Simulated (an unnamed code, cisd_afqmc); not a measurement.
System: AsH₂, charge -1, singlet. AsH2- (SMILES [AsH2-]).
B3LYP-D3(BJ)/def2-TZVP minimum from the unnamed code:
```xyz
3

As    -0.0195    -0.0293     0.0512
H     -0.5798     1.1153    -0.8257
H      1.2223    -0.1482    -0.8637
```
Charge -1, spin multiplicity 1.

Total energies in aug-cc-pVDZ, 8 correlated electrons, 14 frozen orbitals. UHF or UKS for unpaired electrons; spin-orbit terms are left out. Cores are frozen in correlated methods (noble-gas shells, and filled d and f shells in the p block). No relativity. AFQMC is phaseless with a CISD trial state; ± is one standard error, without the phaseless bias. Outlying blocks are dropped, and bars are widened where a walk drifts. Over all cases where full CI ran beside it in this data, AFQMC minus full CI had a median of +0.1 mEh and passed +0.4 mEh in a tenth of the cases.

The bar of a AFQMC/CISD walk is widened from 0.23 to 0.30 mEh, since its error had not levelled off in the blocking analysis, or few joins of blocks were possible.

| method | program | energy (Eh) | minus CCSDTQ (mEh) |
|---|---|---|---|
| HF | unnamed code | -2235.31988 | 165.74 |
| MP2 | unnamed code | -2235.45562 | 30.00 |
| CCSD | unnamed code | -2235.47909 | 6.53 |
| CCSD(T) | unnamed code | -2235.48455 | 1.06 |
| CCSDT(Q) | unnamed code | -2235.48559 | 0.02 |
| CCSDTQ | unnamed code | -2235.48562 | 0.00 |
| AFQMC/CISD | cisd_afqmc | -2235.4855 ± 0.0003 | 0.1 ± 0.3 |

Rough core times of the unnamed code's runs on a shared machine: CCSD(T) under 20 s, CCSDT(Q) 20 s, CCSDTQ 3 min.
